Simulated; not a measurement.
Consider the ligand exchange at a Zn–C bond: `[F][Zn][CH2][SiH3]` + HCl → `[F][Zn][Cl]` + `C[SiH3]`.

Isolated molecules relaxed with PBE0-D4/def2-TZVP; ΔE leaves out vibrations. CCSD(T)/CBS adds triple-zeta CCSD(T) − MP2 to the extrapolated MP2 energy (def2 sets, frozen cores). This one scheme is used for every species. Functionals use def2-TZVPP. Scalar relativity is left out up to krypton. One conformer a species, not always the lowest.

```tsv
level	ΔE (kcal/mol)
ωB97X-V	-28.8
r2SCAN	-28.0
HF/def2-TZVPP	-37.4
MP2/def2-TZVPP	-26.1
CCSD(T)/def2-TZVPP	-27.0
HF/def2-QZVPP	-38.5
SCS-MP2/def2-QZVPP	-29.0
HF/CBS(def2)	-38.7
```

Task: What does CCSD(T)/CBS give? (An estimate is asked.)

Result: The calculation gave: -28.9 kcal/mol. The listed levels differ from it by 0.1, 0.9, -8.5, 2.8, 1.9, -9.6, -0.1, -9.8 kcal/mol.

Largest T1 diagnostic among the species: 0.016.

In def2-TZVPP, CCSD(T) changes the Hartree–Fock value by +10.5 kcal/mol (the triples alone add +1.3 kcal/mol) and MP2 by +11.4 kcal/mol. From PBE to PBE0 (25 % exact exchange), in def2-TZVPP and without D4, ΔE moves by −2.3 kcal/mol. The D4 term adds +1.0 kcal/mol with B3LYP and +0.5 kcal/mol with PBE0; it sums over pairs of atoms, weighted by their polarisabilities, and B3LYP, whose exchange is more repulsive, gets the larger term.

B3LYP here is the variant with VWN-RPA as its local correlation; programs differ in this.

Wall-clock times of runs on species here (2 to 9 atoms): PBE0-D4/def2-TZVPP single point (4 runs), 0.2 to 2.5 s each; CCSD(T)/def2-TZVPP single point (2 runs), 0.25 to 3.9 s each; wB97X-V/def2-TZVPP single point (4 runs), 0.6 to 6.5 s each; PBE0-D4/def2-TZVP vibrational analysis (3 runs), 1.5 to 18 s each. They ran on 2 to 4 threads of Arm Neoverse V1 or Arm Neoverse V2 (where recorded). Some hosts were shared with other jobs. The program was a development build.
